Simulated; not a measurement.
A geometry relaxed with B3LYP-D3(BJ)/def2-TZVPD, charge -1, multiplicity 3:

```xyz
5

N      2.1744    -0.3835    -0.0574
C      1.0914     0.1007    -0.0064
B     -0.2195     0.7709     0.0614
O     -1.5353     0.2371     0.0390
H     -1.5109    -0.7252    -0.0366
```

Problem. Write the SMILES and the bond lengths and angles.

Solution. `N#C[B-]O`
Bond lengths (Å): N1–C2 1.187, C2–B3 1.474, B3–O4 1.420, O4–H5 0.966. Bond angles (°): N1–C2–B3 177.0, C2–B3–O4 130.7, B3–O4–H5 110.6.
